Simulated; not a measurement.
Reactions of AlBH8OSi2 (`[AlH2][B]([SiH3])O[SiH3]`).

Program: an electronic-structure code. Geometries: PBE0-D4/def2-TZVP. ΔE: electronic, gas phase. CCSD(T)/CBS is the MP2 limit (def2-TZVPP, def2-QZVPP) plus CCSD(T) − MP2 in def2-TZVPP, frozen cores. This one scheme is used for every species. One conformer a species, not always the lowest. Close contacts that the SMILES don't draw, and that count in the energies: S···Al 2.54 Å in `[AlH2][O]CS`.

(1) Order these by ΔE at CCSD(T)/CBS, lowest first. (Estimate.)
A. `[AlH2][B]([SiH3])O[SiH3]` + `OCS` → `[AlH2][O]CS` + `[SiH3]BO[SiH3]`
B. `[AlH2][B]([SiH3])O[SiH3]` + H₂ → `[AlH2][BH]O[SiH3]` + SiH₄
C. `[AlH2][B]([SiH3])O[SiH3]` + `[CH3][AlH][BH]O` → `[CH3][Al]([SiH3])[BH]O` + `[AlH2][BH]O[SiH3]`
D. `[AlH2][B]([SiH3])O[SiH3]` → `[AlH2][BH]O[SiH3]` + `[SiH2]`
E. `[AlH2][B]([SiH3])O[SiH3]` → `O[BH][Al]([SiH3])[SiH3]`
F. `[AlH2][B]([SiH3])O[SiH3]` + SiH₄ → `[AlH2][B]([SiH3])[SiH3]` + `O[SiH3]`
G. `[AlH2][B]([SiH3])O[SiH3]` + `NCN` → `NC[NH][AlH2]` + `[SiH3]BO[SiH3]`
H. `[AlH2][B]([SiH3])O[SiH3]` + `[NH2][AlH2]` → `[AlH2][NH][SiH3]` + `[AlH2][BH]O[SiH3]`

Largest T1 diagnostic: 0.015, for `O[BH][Al]([SiH3])[SiH3]`.

Results:

(1) A (-2.06 eV), G (-1.39 eV), H (-0.69 eV), B (-0.36 eV), C (-0.27 eV), E (+0.45 eV), F (+1.18 eV), D (+2.30 eV).

Wall-clock times of runs on species here (2 to 13 atoms): PBE0-D4/def2-TZVPP single point (17 runs), 0.05 to 6 s each; PBE0-D4/def2-TZVP vibrational analysis (15 runs), 0.15 s to 4.4 min each. They ran on 2 to 4 threads of various AMD EPYC, Arm Neoverse and Intel Xeon processors (where recorded). Some hosts were shared with other jobs. The program was a development build.
